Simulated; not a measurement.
Neutral bohrium, 107 electrons, occupied as [Rn] 5f14 6d5 7s2 (the NIST ground configuration).

Method: Dirac Kohn-Sham, PBE, spin-unpolarised, spherical densities, point nucleus; open shells fill j = l - 1/2 first; computed with a radial shooting solver on a logarithmic mesh with Libxc functionals.

Energy parts (hartree):
total: -41885.4103
kinetic: 57886.6532
electron-nucleus: -114284.4916
Hartree: 15154.8748
exchange-correlation: -642.4467

Orbitals (lengths in bohr, moments of r in powers of bohr; r(max) is where P^2 peaks; r(90%) holds 90 % of the orbital's charge):
| orbital | occ. | eigenvalue (hartree) | r(90%) | <r^4> | r(max) |
|---|---|---|---|---|---|
| 1s1/2 | 2 | -6253.462 | 0.0201 | 8.184e-08 | 0.005883 |
| 2s1/2 | 2 | -1242.772 | 0.0703 | 0.00001016 | 0.03761 |
| 2p1/2 | 2 | -1202.300 | 0.0599 | 5.511e-06 | 0.02535 |
| 2p3/2 | 4 | -892.8513 | 0.0767 | 0.00001446 | 0.03652 |
| 3s1/2 | 2 | -328.2015 | 0.171 | 0.0003646 | 0.1077 |
| 3p1/2 | 2 | -310.1715 | 0.164 | 0.0003008 | 0.09868 |
| 3p3/2 | 4 | -236.0993 | 0.195 | 0.0006036 | 0.1205 |
| 3d3/2 | 4 | -210.0478 | 0.173 | 0.0003671 | 0.09143 |
| 3d5/2 | 6 | -196.7395 | 0.181 | 0.0004403 | 0.09686 |
| 4s1/2 | 2 | -91.01388 | 0.356 | 0.006942 | 0.2386 |
| 4p1/2 | 2 | -82.62187 | 0.355 | 0.006828 | 0.2337 |
| 4p3/2 | 4 | -61.91405 | 0.412 | 0.01250 | 0.2740 |
| 4d3/2 | 4 | -49.42599 | 0.411 | 0.01208 | 0.2601 |
| 4d5/2 | 6 | -45.94136 | 0.426 | 0.01404 | 0.2707 |
| 4f5/2 | 6 | -29.50755 | 0.412 | 0.01204 | 0.2230 |
| 4f7/2 | 8 | -28.50316 | 0.419 | 0.01292 | 0.2275 |
| 5s1/2 | 2 | -22.28096 | 0.699 | 0.1055 | 0.4792 |
| 5p1/2 | 2 | -18.70022 | 0.721 | 0.1188 | 0.4865 |
| 5p3/2 | 4 | -13.01046 | 0.840 | 0.2192 | 0.5642 |
| 5d3/2 | 4 | -7.95964 | 0.918 | 0.3092 | 0.5884 |
| 5d5/2 | 6 | -7.13954 | 0.957 | 0.3655 | 0.6113 |
| 5f5/2 | 6 | -1.35701 | 1.26 | 1.163 | 0.6808 |
| 5f7/2 | 8 | -1.20724 | 1.30 | 1.316 | 0.6949 |
| 6s1/2 | 2 | -3.54994 | 1.49 | 2.179 | 0.9754 |
| 6p1/2 | 2 | -2.38167 | 1.64 | 3.209 | 1.040 |
| 6p3/2 | 4 | -1.36575 | 2.03 | 7.503 | 1.248 |
| 6d3/2 | 4 | -0.18308 | 3.35 | 58.93 | 1.613 |
| 6d5/2 | 1 | -0.12506 | 3.77 | 97.08 | 1.731 |
| 7s1/2 | 2 | -0.26150 | 4.28 | 146.8 | 2.449 |
| 7p1/2 | 0 | -0.08150 | 6.13 | 618.2 | 3.097 |

The highest occupied level is 6d5/2 at -3.403 eV. For comparison, the ionisation energy in NIST's Atomic Spectra Database is 7.7 eV (semi-empirical). In exact Kohn-Sham theory the highest level is minus the ionisation energy, but local and semilocal functionals leave it too shallow, through self-interaction and a potential that decays too fast; potentials with the right tail come closer. The density falls to 0.001 e/bohr^3 at r = 4.71 bohr. Summed over all electrons, <r^2> = 84.19 bohr^2, which gives a Langevin (diamagnetic) susceptibility term of -66.7 x 10^-6 cm^3/mol.

Beside tabulated values, note that spin-unpolarised runs miss the spin-polarisation part of the exchange energy of open shells.

The calculation behind this needed 0.42 s of wall time on one thread (processor not recorded).
